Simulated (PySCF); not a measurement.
Isomers of C3H11NOSi, from PBE0-D3(BJ)/def2-SVP geometry optimisation, gas phase in PySCF 2.14.0. One conformer each, no zero-point energy, no frequencies.

Task: Which isomer lies lowest at this level?
A. `[CH3:1][CH:2]([CH3:3])[O:4][SiH2:5][NH2:6]` with C1–C2–O4–Si5 -97°, C2–O4–Si5–N6 -138°, O4–Si5–N6–H -84° and 60°: A = 5874, B = 1435, C = 1234 MHz, dipole 0.94 D
B. `[CH3:1][N:2]([CH3:3])[Si@H:4]([CH3:5])[OH:6]` with C1–N2–Si4–C5 -20°, N2–Si4–O6–H 51°: A = 3617, B = 2325, C = 1573 MHz, dipole 2.06 D
C. `[CH3:1][O:2][SiH2:3][N:4]([CH3:5])[CH3:6]` with C1–O2–Si3–N4 -176°, O2–Si3–N4–C5 -84°: A = 5722, B = 1486, C = 1393 MHz, dipole 0.11 D

Result: B. That is `CN(C)[Si@H](C)O`, 2.6 kcal/mol below the next.

| SMILES | mapped SMILES | E (Eh) | relative (kcal/mol) | relative (kJ/mol) | dipole (D) |
| --- | --- | --- | --- | --- | --- |
| CN(C)[Si@H](C)O | [CH3:1][N:2]([CH3:3])[Si@H:4]([CH3:5])[OH:6] | -539.79589 | 0.0 | 0.0 | 2.06 |
| CC(C)O[SiH2]N | [CH3:1][CH:2]([CH3:3])[O:4][SiH2:5][NH2:6] | -539.79183 | 2.6 | 10.7 | 0.94 |
| CO[SiH2]N(C)C | [CH3:1][O:2][SiH2:3][N:4]([CH3:5])[CH3:6] | -539.76181 | 21.4 | 89.5 | 0.11 |

As drawn, the lowest has an O–H bond and an Si–C bond, which the highest lacks.

Cost: 3 timed runs behind this (PBE0-D3(BJ)/def2-SVP geometry optimisation; inputs of 17 atoms) took 90 s to 5.9 min of wall time each, on one thread of Arm Neoverse N1 (where recorded). Some hosts were shared with other jobs, which can slow a run.
